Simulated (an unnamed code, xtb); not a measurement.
**C6H12O: which of two isomers lies lower**

Structure X: `CCCC(=O)CC`, a singlet. Structure Y: `OC1CCCCC1`, a singlet. Both are isolated molecules in the gas phase, relaxed with r2SCAN-D4/def2-SVP, each in the lowest conformer that the search found.

Problem. Estimate E(Y) − E(X) at the level CCSD(T)/def2-SVP + ΔMP2/def2-TZVPP.

Solution. Not settled: CCSD(T)/def2-SVP + ΔMP2/def2-TZVPP gives E(Y) − E(X) = −0.177 eV, but this leans on the basis-set step: CCSD(T) alone gives −0.039 eV.

The same difference at several levels:

| level | geometry | E(Y) − E(X) (eV) | departure from the last row (eV) | job, with rough time for the two |
| --- | --- | --- | --- | --- |
| GFN2-xTB | GFN2-xTB | −0.609 | −0.431 | optimisation |
| HF/STO-3G | GFN2-xTB | −0.997 | −0.820 | single point, 0.34 s |
| r2SCAN-D4/def2-SVP//GFN2-xTB | GFN2-xTB | −0.109 | +0.069 | single point, 2.2 s |
| r2SCAN-D4/def2-SVP | r2SCAN-D4/def2-SVP | −0.085 | +0.092 | optimisation, 21 s |
| HF/def2-SVP | r2SCAN-D4/def2-SVP | +0.081 | +0.259 | part of the CCSD(T) run |
| MP2/def2-SVP | r2SCAN-D4/def2-SVP | −0.107 | +0.070 | part of the CCSD(T) run |
| CCSD(T)/def2-SVP | r2SCAN-D4/def2-SVP | −0.039 | +0.138 | single point |
| CCSD(T)/def2-SVP + ΔMP2/def2-TZVPP | r2SCAN-D4/def2-SVP | −0.177 |  | single point, 41 s |

As drawn, Y has 1 C–O, 1 C–C, 1 O–H in place of 1 C=O, 1 C–H. Structure X has no ring, Y a 6-membered ring.

HF/def2-SVP puts the two in the other order. The largest departure from CCSD(T)/def2-SVP + ΔMP2/def2-TZVPP is that of HF/STO-3G, 0.820 eV. The last row adds to CCSD(T) the change of the MP2 difference between the two basis sets, here −0.138 eV, a large step that makes the value less sure.

With thermal terms from frequencies at re-optimised GFN2-xTB minima (ideal gas, soft modes damped towards free rotors, one conformer each, 298.15 K, 1 atm): on the last row, ΔE + ΔZPE = −0.061, ΔH = −0.122, ΔG = +0.033 eV.

Tabulated enthalpies of formation at 298 K are −277.6 kJ/mol for X (CRC Handbook of Chemistry and Physics) and −286.2 kJ/mol for Y (CRC Handbook of Chemistry and Physics), a difference of −0.089 eV. Calculated less tabulated ΔH, with the same thermal term: GFN2-xTB −0.464, HF/STO-3G −0.852, r2SCAN-D4/def2-SVP//GFN2-xTB +0.036, r2SCAN-D4/def2-SVP +0.059, HF/def2-SVP +0.226, MP2/def2-SVP +0.038, CCSD(T)/def2-SVP +0.105, CCSD(T)/def2-SVP + ΔMP2/def2-TZVPP −0.032 eV. Handbook values carry no stated uncertainty.

The correlated steps freeze 7 core orbitals. Programs: unnamed code, xtb 6.7.1; the last row on 4 threads of Intel(R) Xeon(R) 6975P-C (Granite Rapids) on a shared host.
